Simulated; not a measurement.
Fractional charge and spin in the 6s shell of nobelium: the spin-up occupation runs from 0 to 1 and the spin-down occupation from 0 to 1; the fullest corner is No3+, [Xe] 4f14 5d10 5f(up 6.5, down 6.5) 6p6 6s(up 1, down 1). All-electron calculation, scalar-relativistic Kohn-Sham, r2SCAN, spin-polarised, spherical densities, finite nucleus; meta-GGA in the generalised Kohn-Sham scheme; Fermi nuclear charge, rms radius of each element as measured or else 0.836 A^(1/3) + 0.57 fm. Program: a radial shooting solver on a logarithmic mesh with Libxc functionals. Energy (eV) minus the two flat planes that join the four corners (they meet along the diagonal where the two added fractions sum to one electron); zero is where a piecewise linear energy would lie.

| down \ up | 0 | 0.5 | 1 |
|---|---|---|---|
| 0 | 0.000 | -1.959 | 0.000 |
| 0.5 | -1.959 | 0.393 | -1.874 |
| 1 | 0.000 | -1.874 | 0.000 |

Corners above the fullest one (they belong to No4+ and the next ion): (up 1, down 0) 102.80 eV, (up 0, down 1) 102.80 eV, (up 0, down 0) 222.51 eV. With half an added electron in each spin the energy lies 0.393 eV from the planes, and with half an added electron in spin up alone -1.959 eV. The planes are only a guide here: the flat-plane condition holds for ground states with one frontier orbital, while this shell lies below other occupied shells, so the corners above the fullest one are inner-hole states and not the ground states of those ions.

Timing: 6 timed runs behind this took 0.41 to 5.7 s of wall time each (median 0.42 s), on one thread (processor not recorded).
